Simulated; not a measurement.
Sc2+, configuration [Ne] 3s2 3p5 3d1 4s1 (not the ground configuration). Calculated with a radial shooting solver on a logarithmic mesh with Libxc functionals: Dirac Kohn-Sham, LDA (Slater exchange, Perdew-Zunger correlation), spin-unpolarised, spherical densities, finite nucleus; open shells are shared between the two j in proportion to 2j + 1; Fermi nuclear charge, rms radius 3.5459 fm.

X-ray form factor f0, the Fourier transform of the density (f0(0) = 19):

sin(theta)/lambda (1/angstrom)  f0 (electrons)
0.05                                    18.595
0.1                                     17.546
0.15                                    16.197
0.2                                     14.808
0.25                                    13.491
0.3                                     12.280
0.4                                     10.235
0.5                                      8.743
0.6                                      7.723
0.8                                      6.447
1                                        5.467
1.25                                     4.316
1.5                                      3.334
2                                        2.089

Run time: the calculation behind this needed 0.13 s (wall time) on one thread (processor not recorded).
